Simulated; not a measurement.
Reactions of C3H8OSi, SMILES `CC[Si]OC`.

Computed with an electronic-structure code on PBE0-D4/def2-TZVP structures; ΔE is electronic, products minus reactants. CCSD(T)/CBS is the MP2 limit (def2-TZVPP, def2-QZVPP) plus CCSD(T) − MP2 in def2-TZVPP, frozen cores. This one scheme is used for every species. Elements past krypton have def2 core potentials. For Ge, I, In, Se outer-core shells are correlated without core-valence functions, which leaves a few kJ/mol of doubt a bond. Scalar relativity is left out up to krypton. Each species was taken in one conformer, which may not be the lowest.

```
                                                                reaction  CCSD(T)/CBS(def2) (eV)
          `CC[Si]OC` + `[Cl][InH][I]` → `[CH3][In]([Cl])[I]` + `CC[Si]O`                   -1.02
                                `CC[Si]OC` + `NCS` → `CCNCS` + `CO[SiH]`                       ?
    `CC[Si]OC` + `[OH][Al]([OH])[SH]` → `CC[Si]S` + `C[O][Al]([OH])[OH]`                    0.02
`CC[Si]OC` + `[AlH2][SiH2]O[SiH3]` → `C[SiH]([AlH2])O[SiH3]` + `CO[Si]C`                       ?
                          `CC[Si]OC` + `BN=CO` → `B/N=C\OCC` + `CO[SiH]`                    0.77
                      `CC[Si]OC` + `CC(C)BO` → `CC[SiH]` + `COB(O)C(C)C`                    0.08
           `CC[Si]OC` + `F[SiH2]C[SiH3]` → `CC[Si]F` + `CO[SiH2]C[SiH3]`                    0.10
          `CC[Si]OC` + `[OH][GeH2][SeH]` → `C[O][GeH2][SeH]` + `CO[Si]C`                    0.41
                                 `CC[Si]OC` + `BBN` → `CO[Si]N` + `BBCC`                   -0.01
      `CC[Si]OC` + `[OH][Al]([OH])[F]` → `C[O][Al]([OH])[F]` + `CC[Si]O`                       ?
```

Q: Fill in the missing values. (Best estimate.)

A: Computed: `CC[Si]OC` + `NCS` → `CCNCS` + `CO[SiH]`: +0.47 eV; `CC[Si]OC` + `[AlH2][SiH2]O[SiH3]` → `C[SiH]([AlH2])O[SiH3]` + `CO[Si]C`: -0.60 eV; `CC[Si]OC` + `[OH][Al]([OH])[F]` → `C[O][Al]([OH])[F]` + `CC[Si]O`: +0.03 eV.

Largest T1 diagnostic: 0.015, for `CO[SiH]`.

Wall-clock times of runs on species here (4 to 18 atoms): PBE0-D4/def2-TZVPP single point (28 runs), 1.2 to 7 s each on 2 to 4 threads, plus one NVIDIA H100 GPU for 2 of the runs; PBE0-D4/def2-TZVP vibrational analysis (19 runs), 28 s to 6.8 min each on 2 to 4 threads. They ran on various AMD EPYC, Arm Neoverse and Intel Xeon processors (where recorded). Some hosts and some GPUs were shared, so the times are rough. The program was a development build.
